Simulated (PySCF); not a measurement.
Computed XPS line lists of a few unrelated compounds.

Computed with delta-SCF UKS SCAN, pcX-2 on the ionised atom, pcseg-1 elsewhere, spin-free X2C in PySCF. Geometries: PBE0-D3(BJ)/def2-SVP; isolated species, one conformer each.

Line lists (1s up to Mg, 2p3/2 beyond, nothing for Ge; areas count atoms within a level, one atom standing for each set equivalent by bonding):
1. B 1s: 195.27 (area 1), 195.60 (area 1) eV; C 1s: 290.10 eV
2. C 1s: 290.31 (area 1), 290.42 (area 1), 291.13 (area 1), 291.31 (area 1) eV; N 1s: 403.89 eV
3. C 1s: 290.02 (area 2), 290.51 (area 1), 290.55 (area 2) eV

Structures:
A. `C1=CCCC1`
B. `BB(C)C`
C. `CCC[N](C)[GeH3]`

Question: Which list belongs to which compound?

Answer: 
- 1 = B: no other candidate has this set of levels. B 1s: 195.27 three-coordinate boron, 195.60 three-coordinate boron; C 1s: 290.10 sp3 carbon bound to boron (×2).
- 2 = C: no other candidate has this set of levels. C 1s: 290.31 chain CH2 carbon, 290.42 methyl carbon, 291.13 sp3 carbon bound to nitrogen, 291.31 N-methyl carbon; N 1s: 403.89 nitrogen bonded to 2 C and Ge.
- 3 = A: no other candidate has this set of levels. C 1s: 290.02 alkene CH carbon (×2), 290.51 ring CH2 carbon, 290.55 allylic carbon (×2).

1 of these hole states is spin-contaminated (⟨S²⟩ 0.87, against 0.75; counted from 0.85) and less certain.

Timing: 3 timed runs behind this (inputs of 12 to 19 atoms) needed 18 to 78 s of wall time each, on one thread of Arm Neoverse V2 (where recorded). Some hosts were shared with other jobs, which can slow a run.
